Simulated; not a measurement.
A run on C$_{2}$H$_{8}$Cl$_{2}$HfN$_{2}$ (`C[NH][Hf]([Cl])([Cl])[NH]C`) with other settings.

```yaml
crystal:
  periodic: [false, false, false]
  atoms:
    - {symbol: C, position_ang: [0.337288, -2.069318, -0.072872]}
    - {symbol: N, position_ang: [-0.096074, -1.239246, 1.034886]}
    - {symbol: Hf, position_ang: [0.300132, 0.696087, 1.404879]}
    - {symbol: Cl, position_ang: [-1.416672, 1.468735, 2.841210]}
    - {symbol: Cl, position_ang: [2.489973, 1.048450, 2.233699]}
    - {symbol: N, position_ang: [0.239290, 1.540152, -0.417899]}
    - {symbol: C, position_ang: [-0.679376, 1.287101, -1.511525]}
    - {symbol: H, position_ang: [-0.509848, -2.518005, -0.604182]}
    - {symbol: H, position_ang: [0.892299, -1.465876, -0.795173]}
    - {symbol: H, position_ang: [1.000427, -2.878481, 0.252549]}
    - {symbol: H, position_ang: [-0.645522, -1.769785, 1.701006]}
    - {symbol: H, position_ang: [0.896771, 2.275608, -0.649589]}
    - {symbol: H, position_ang: [-1.305799, 2.157833, -1.734561]}
    - {symbol: H, position_ang: [-0.153586, 1.003064, -2.430246]}
    - {symbol: H, position_ang: [-1.349312, 0.463691, -1.252184]}
basis:
  gaussian: {orbitals: def2-TZVPD, point_charges: [{charge: 1.00, position_ang: [6.023, 0.241, -0.965]}]}
hamiltonian: {xc: {name: wB97X}}
```

```sh
$ dft run in.yaml --threads 2 --pin off --events-out ev --progress --plain --max-ram 22528MiB --backend cuda --devices 0, --max-vram 18GiB
```

It prints (some lines left out):

```
Functional definition: wB97X
2077 factors; their error is unknown
644 factors; integrals over basis functions are off by at most 4.1e-5 eV
mean field evaluation 1: about -31533.8339 eV, gradient 7.4e1 eV
mean field evaluation 2: about -31527.5603 eV, gradient 9.4e1 eV
mean field evaluation 4: about -31545.1759 eV, gradient 2.4e0 eV
mean field evaluation 8: about -31545.1887 eV, gradient 2.7e-1 eV
mean field evaluation 16: about -31545.1995 eV, gradient 1.3e-3 eV
mean field -31545.19945410 eV, -1159.2646978340 hartree, gradient 6.5e-5 eV, S^2 0.000000; 0 other end points of the search recorded, 0 dependent functions left out
reference -31545.19938470 eV, -1159.2646952836 hartree; 40, 40 occupied and 315, 315 virtual orbitals, 2077 factors
Total energy: -31545.19938470 eV, -1159.2646952836 hartree
```

Hardware: 2 threads of an AMD EPYC 7R13 on a shared host and a share of an NVIDIA H100 80 GB. Wall time 11 s, peak host memory 1 GiB.
